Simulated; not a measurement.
**Β-hydrogen elimination**

Start structure (C₂H₅AlCl₂, closed shell), relaxed at PBE0-D4/def2-TZVP:

```tsv
atom	x (Å)	y (Å)	z (Å)
Al1	-0.9259	-1.0806	0.7647
C2	-0.1336	0.6154	0.2582
C3	0.9138	0.5612	-0.8520
H4	0.5004	0.1572	-1.7788
Cl5	-2.3877	-1.1952	2.2563
Cl6	-0.3643	-2.8773	-0.1478
H7	0.2869	1.0556	1.1711
H8	-0.9593	1.2840	-0.0153
H9	1.3109	1.5550	-1.0761
H10	1.7589	-0.0754	-0.5802
```

The step: C₂H₅AlCl₂ ([CH3][CH2][Al]([Cl])[Cl]) → AlHCl₂ ([Cl][AlH][Cl]) + C₂H₄ (C=C); bonds formed: Al1–H4; bonds broken: Al1–C2, C3–H4. Program: an electronic-structure code. Basis: def2-TZVPP and def2-QZVPP. Cores are frozen in the correlated methods. Extrapolation: Hartree–Fock as exp(−7.88 √X), correlation as X^−2.97. Energies below are by CCSD(T) at an estimated basis limit (MP2 extrapolated from triple and quadruple zeta, plus CCSD(T) − MP2 in triple zeta).

(1) What are the electronic barrier and the energy of the step, from the start structure to the end structure? (An estimate is asked for; the value comes from the calculation.)

No T1 diagnostic of these runs exceeds 0.013. The end structure is not quite a true minimum (one mode of 50i cm⁻¹).

Answers

(1) Computed: Barrier 40.72 kcal/mol; step energy 22.36 kcal/mol (uphill); reverse barrier, their difference, 18.36 kcal/mol. Barrier and step energy count from the start structure, the reverse barrier from the end structure.

The saddle point: One imaginary mode of 654i cm⁻¹.
```
  pair  start (Å)  saddle (Å)  end (Å)
Al1–H4       3.17        1.66     1.57
Al1–C2       1.94        2.10     2.58
 C3–H4       1.09        1.74     2.80
```

Zero-point energy (harmonic, PBE0-D4): ZPE is 42.63 kcal/mol at the start and 40.00 kcal/mol at the saddle, so the barrier goes from 40.72 to 38.09 kcal/mol.

Such eliminations are a main way in which metal alkyl precursors decompose in metal-organic vapour deposition.

Labels in which every atom is bracketed show which atoms are joined, not bond orders.

For scale, one of the runs: CCSD(T)/def2-TZVPP, 258 basis functions, launched by `dft run in.yaml --threads 4 --pin off --events-out ev --progress --plain --max-ram 9574MiB`. Hardware: 4 CPU threads of an Intel Xeon, shared host. Wall time 3 min; peak host memory 5.5 GiB.
